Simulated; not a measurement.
An input meant for Al(SMe2)H3 (C2H9AlS) (charge 0, singlet; atoms displaced at random, 0.08 Å in each coordinate).

```yaml
crystal:
  periodic: [false, false, false]
  atoms:
    - {symbol: Al, position_ang: [0.520939, 0.781677, -1.802192]}
    - {symbol: S, position_ang: [0.400389, 0.704372, 0.595772]}
    - {symbol: C, position_ang: [0.917498, -0.895668, 0.814364]}
    - {symbol: C, position_ang: [-1.349140, 0.337239, 0.797938]}
    - {symbol: H, position_ang: [0.476663, -1.823842, 0.082421]}
    - {symbol: H, position_ang: [0.684303, -1.361102, 1.841388]}
    - {symbol: H, position_ang: [2.089993, -1.014841, 0.675845]}
    - {symbol: H, position_ang: [-1.684120, -0.355511, 0.152402]}
    - {symbol: H, position_ang: [-1.718744, 0.040736, 1.950810]}
    - {symbol: H, position_ang: [-1.868198, 1.290166, 0.741225]}
    - {symbol: H, position_ang: [2.088521, 0.694741, -2.015593]}
    - {symbol: H, position_ang: [-0.231766, 2.192666, -2.075267]}
    - {symbol: H, position_ang: [-0.337819, -0.496862, -2.142765]}
basis:
  gaussian: {orbitals: def2-SVP, fitting: {mean_field: cc-pVTZ-jkfit}}
magnetization: {spin_polarized: true, initial_magnetization: 8}
hamiltonian: {xc: {name: r2SCAN}, dispersion: d3bj}
output: {forces: true}
```

```sh
$ dft run in.yaml --threads 4 --pin off --events-out ev --progress --plain --max-ram 3916MiB
```

It prints (some lines left out):

```
Warning: the engine holds no damping parameters fitted to this dispersion correction and functional, so the run takes those fitted to r2scan beside the three-body term, which d3bj leaves out (hamiltonian.dispersion, under Limitations)
Functional definition: r2SCAN
670 factors; integrals over basis functions are off by at most 1.3e-1 eV
mean field evaluation 1: about -19598.6179 eV, gradient 5.1e1 eV
mean field evaluation 2: about -19467.5213 eV, gradient 1.2e2 eV
mean field evaluation 4: about -19554.0665 eV, gradient 6.9e1 eV
mean field evaluation 8: about -19614.2136 eV, gradient 7.1e0 eV
mean field evaluation 16: about -19614.8749 eV, gradient 7.9e-2 eV
mean field evaluation 32: about -19614.8751 eV, gradient 7.6e-5 eV
mean field evaluation 64: about -19612.3632 eV, gradient 8.5e0 eV
mean field evaluation 96: about -19614.6517 eV, gradient 7.7e-1 eV
mean field -19614.87509403 eV, -720.8333642658 hartree, gradient 4.0e-6 eV, S^2 20.016161; 10 other end points of the search recorded, 0 dependent functions left out
reference -19614.87511181 eV, -720.8333649192 hartree; 29, 21 occupied and 80, 88 virtual orbitals, 670 factors
Total energy: -19614.96074600 eV, -720.8365119176 hartree
Atom 0 at     0.520939     0.781677    -1.802192 Å, force    -0.010472    -0.463353    -0.118965 eV/Å
Atom 1 at     0.400389     0.704372     0.595772 Å, force     3.165202     3.770334    -0.398907 eV/Å
Atom 2 at     0.917498    -0.895668     0.814364 Å, force     2.524330    -4.748811     0.820105 eV/Å
Atom 3 at    -1.349140     0.337239     0.797938 Å, force    -4.062040     1.819193     6.029616 eV/Å
Atom 4 at     0.476663    -1.823842     0.082421 Å, force     0.383197     0.556316     0.483115 eV/Å
Atom 5 at     0.684303    -1.361102     1.841388 Å, force     0.037564     0.702244    -0.344693 eV/Å
Atom 6 at     2.089993    -1.014841     0.675845 Å, force    -2.024742     0.267611    -0.188767 eV/Å
Atom 7 at    -1.684120    -0.355511     0.152402 Å, force    -1.257650    -3.017064    -2.899048 eV/Å
Atom 8 at    -1.718744     0.040736     1.950810 Å, force     0.993911     0.092013    -1.672876 eV/Å
Atom 9 at    -1.868198     1.290166     0.741225 Å, force     0.028441     0.426817    -0.657876 eV/Å
Atom 10 at     2.088521     0.694741    -2.015593 Å, force     2.571551     0.889942    -0.123771 eV/Å
Atom 11 at    -0.231766     2.192666    -2.075267 Å, force    -0.464267     2.629279     0.016570 eV/Å
Atom 12 at    -0.337819    -0.496862    -2.142765 Å, force    -1.885026    -2.924520    -0.944504 eV/Å
Dipole moment:    -0.057030    -0.194754     0.821399 e Å
```

Something in this input is off. What?

The spin is set far too high (8 unpaired electrons typed, 0 in the singlet as meant). The run converged. The result belongs to that input, not to the species as meant.

Timing: the run behind this (13 atoms in its input) needed 17 s of wall time on 4 threads of Arm Neoverse V1. The host was shared with other jobs. The program was a development build.
